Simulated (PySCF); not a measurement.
Property card for dichloromethylborane, `ClB(C)Cl`

Dichloromethylborane, CH3BCl2.
Numbering: `[CH3:1][B:2]([Cl:3])[Cl:4]` (hydrogens: H5, H6, H7 on C1)

Some functional groups and rings: three-coordinate boron.

PBE0-D3(BJ)/def2-TZVP geometry optimisation, gas phase (PySCF):

```
Point group                  : Cs
Rotational constants A, B, C : 6.042, 3.163, 2.103 GHz
```

From B97-2/pcSseg-2 ground state and GIAO shieldings, non-relativistic (PySCF):

```
Dipole moment                                               : 1.51 D
HOMO energy                                                 : -8.73 eV
LUMO energy                                                 : -1.26 eV
HOMO–LUMO gap                                               : 7.47 eV
13C chemical shifts (computed TMS as zero) by class         : 15.4 (C1) ppm
1H chemical shifts (computed TMS as zero) by class          : 1.22 (H5/H6/H7) ppm
Isotropic shieldings of nuclei other than C and H, by class : 35 (B2), 673 (Cl3/Cl4) ppm
```

Monoisotopic mass from the formula: 95.9705 u.

With B = h/(8π²I), that is 505.379 GHz u Å² over I, the principal moments of inertia are 83.6, 159.8 and 240.4 u Å² (most abundant isotopes); the inertial defect Ic − Ia − Ib is -3.0 u Å² (zero for a rigid planar frame, negative otherwise). A dipole of 1.51 D is allowed in Cs, and pure rotational transitions are dipole-allowed. The dipole matches unit charges of opposite sign 0.32 Å apart (1 e·Å = 4.8032 D). The rotational constants make it an asymmetric top with κ = (2B − A − C)/(A − C) = -0.46, nearer the prolate limit (−1).

Isolated species at its PBE0-D3(BJ)/def2-TZVP geometry, gas phase. NMR classes are plain means over equivalent atoms (diastereotopic ones count apart unless rotation or inversion swaps them), as if these changed places fast; in this geometry the members of some classes differ.

For the geometry optimisation (PBE0-D3(BJ)/def2-TZVP), hardware: one thread of an Arm Neoverse N1, no GPU, shared host with 64 logical CPUs at a one-minute load of 56. Cost: 56 s of wall time, 0.59 GiB resident at most.
